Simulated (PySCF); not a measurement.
Al(F)(Cl)2(OH2) (AlCl2FH2O), SMILES O.[Cl][Al]([Cl])[F] (of its parts, which are bonded in the computed structure), neutral, multiplicity 1. Atoms are numbered in the order given.

```xyz
7

Al     0.2571    -0.0860    -0.0809
F      1.7296    -0.8687    -0.2431
Cl    -0.1477     0.7975     1.8064
Cl    -0.5505     0.8054    -1.8033
O     -0.7270    -1.7563     0.2350
H     -1.1144    -1.7580     1.1278
H     -0.1085    -2.5056     0.1790
```
Charge 0, spin multiplicity 1.

Coordinates come from a B3LYP-D3(BJ)/def2-SVP optimisation. The structure was generated by enumeration; whether it is a known compound was not checked.

Level of theory: PySCF with PBE/pcSseg-1.

GIAO shieldings, no solvent; atoms listed in one row are averaged. δ = σ(ref) − σ: ¹⁹F against CFCl3 (σ = 133.6 ppm); ³⁵Cl against HCl (σ = 936.5 ppm); ¹⁷O against H2O (σ = 334.3 ppm); ¹H against TMS (σ = 31.49 ppm), references at their B3LYP-D3(BJ)/def2-TZVP geometries, non-relativistic (without spin–orbit terms, shifts of atoms bonded to Cl or Br come out too high).

Estimate the chemical shifts. (Estimate from the structure and the level; the computed values follow.)


| nucleus | atoms | count | δ (ppm) |
|---|---|---|---|
| ¹⁹F | F2 | 1 | -188.6 |
| ³⁵Cl | Cl3 | 1 | -23.7 |
| ³⁵Cl | Cl4 | 1 | -27.9 |
| ¹⁷O | O5 | 1 | 59.7 |
| ¹H | H7 | 1 | 3.62 |
| ¹H | H6 | 1 | 3.37 |
